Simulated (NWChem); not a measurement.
System meant: GaNH6O; SMILES of its parts N.[GaH2][OH]

The following NWChem deck was run.

```
start job
memory heap 200 mb stack 900 mb global 1100 mb
geometry units angstroms noautoz
  Ga    -0.513902     0.275171     0.011194
  H     -1.475673     0.155787     1.263545
  H     -0.984657     0.548732    -1.482056
  O      1.196610     0.867135     0.442977
  H      1.505498     1.583152    -0.138303
  N      0.358139    -1.692062    -0.050754
  H      0.365538    -2.184650    -0.952523
  H      0.076452    -2.353094     0.684110
  H      1.313858    -1.348224     0.151461
end
basis spherical
  Ga library def2-svp
  H library def2-svp
  O library def2-svp
  N library def2-svp
end
dft
  xc pbe0
  iterations 4
  mulliken
end
task dft energy
```

End of the output:

```
    Atom       Charge   Shell Charges
 -----------   ------   -------------------------------------------------------
    1 Ga  31    30.93   2.00  2.00  1.94  0.66  0.31  5.99  5.84  1.09  0.70  7.78  2.03  0.60
    2 H    1     1.11   0.60  0.49  0.02
    3 H    1     1.11   0.60  0.49  0.02
    4 O    8     8.28   1.97  0.89  0.63  2.67  2.11  0.01
    5 H    1     0.93   0.56  0.18  0.18
    6 N    7     6.94   1.97  0.70  0.41  2.19  1.65  0.03
    7 H    1     0.90   0.59  0.20  0.12
    8 H    1     0.90   0.59  0.19  0.12
    9 H    1     0.90   0.57  0.21  0.12

 center of mass
 --------------
 x =  -0.07001776 y =   0.10344960 z =   0.01236279

 moments of inertia (a.u.)
 ------------------
         281.258428333002          -0.000000000000          -0.000000000000
          -0.000000000000         201.542177371701          -0.000000000000
          -0.000000000000          -0.000000000000         440.898425598644

     Multipole analysis of the density
     ---------------------------------

     L   x y z        total         alpha         beta         nuclear
     -   - - -        -----         -----         ----         -------
     0   0 0 0     -0.000000    -26.000000    -26.000000     52.000000

     1   1 0 0      0.303688      0.151844      0.151844      0.000000
     1   0 1 0     -1.538208     -0.769104     -0.769104      0.000000
     1   0 0 1     -0.458122     -0.229061     -0.229061      0.000000

     2   2 0 0    -25.108723    -62.750132    -62.750132    100.391541
     2   1 1 0     -0.740860      0.014928      0.014928     -0.770716
     2   1 0 1     -1.566310      0.127812      0.127812     -1.821933
     2   0 2 0    -15.082768    -85.598219    -85.598219    156.113670
     2   0 1 1     -1.325510      0.222043      0.222043     -1.769596
     2   0 0 2    -23.893902    -22.297219    -22.297219     20.700536

 ------------------------------------------------------------------------
 dft energy failed                                                                                  0
 ------------------------------------------------------------------------
 ------------------------------------------------------------------------
  current input line :
    25: task dft energy
 ------------------------------------------------------------------------
 ------------------------------------------------------------------------
 This type of error is most commonly associated with calculations not reaching convergence criteria
 ------------------------------------------------------------------------
 For more information see the NWChem manual at https://nwchemgit.github.io

0:dft energy failed:Received an Error in Communication
```

Q: Find the fault in this run and fix the input.

A: Convergence was not reached. Cause: the SCF was allowed too few iterations. This input runs:
```
start job
memory heap 200 mb stack 900 mb global 1100 mb
geometry units angstroms noautoz
  Ga    -0.513902     0.275171     0.011194
  H     -1.475673     0.155787     1.263545
  H     -0.984657     0.548732    -1.482056
  O      1.196610     0.867135     0.442977
  H      1.505498     1.583152    -0.138303
  N      0.358139    -1.692062    -0.050754
  H      0.365538    -2.184650    -0.952523
  H      0.076452    -2.353094     0.684110
  H      1.313858    -1.348224     0.151461
end
basis spherical
  Ga library def2-svp
  H library def2-svp
  O library def2-svp
  N library def2-svp
end
dft
  xc pbe0
  iterations 150
  mulliken
end
task dft energy
```
It converges to -2057.72594 Ha (PBE0/def2-SVP).
